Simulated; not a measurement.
Problem. Predict a relaxed structure of [Re(1,7-C2B9H11)(CO)3]- (C5H11B9O3Re⁻), charge -1, singlet, at PBE-D4/def2-SVP.

Solution. 
```xyz
29

B    -1.676    1.778    0.045
B    -1.202    0.963   -1.469
B    -2.114    0.073   -0.237
B    -0.244    1.792    1.115
B    -0.735   -0.705   -1.053
B    -1.526    0.588    1.357
B     1.112    0.999    0.251
B     0.187    0.095    1.500
B    -0.052    2.027   -0.634
C    -0.962   -0.842    0.622
C     0.427    0.514   -1.254
C     1.762   -2.456    1.459
C     3.141   -1.111   -0.416
C     1.221   -2.884   -1.173
O     2.004   -3.113    2.403
O     4.268   -0.904   -0.676
O     1.123   -3.799   -1.902
Re    1.279   -1.333   -0.017
H    -1.384   -1.759    1.054
H     1.011    0.580   -2.182
H    -2.518    2.651    0.052
H    -1.616    1.217   -2.579
H    -3.234   -0.362   -0.394
H    -0.048    2.689    1.908
H    -1.017   -1.549   -1.872
H    -2.254    0.510    2.322
H     2.218    1.494    0.306
H     0.491   -0.193    2.639
H     0.336    3.039   -1.177
```
Point group Cs (tolerance 0.1 Å). The metal has 8 neighbours: B 2.35 Å, B 2.35 Å, B 2.35 Å, C 2.38 Å, C 2.38 Å, C 1.92 Å, C 1.92 Å, C 1.94 Å. This is one stationary point.

In the def2 sets Re takes a core potential; there is no spin–orbit coupling.

The PBE-D4/def2-SVP relaxation behind this (29 atoms in its input) took 58 s (wall time) on one NVIDIA H100 GPU, with 2 threads of AMD EPYC 7R13. The command was `dft run in.yaml --threads 2 --pin off --events-out ev --progress --plain --max-ram 22528MiB --backend cuda --devices 0, --max-vram 18GiB`. The host and GPU were shared, so the time is rough. The program was a development build.
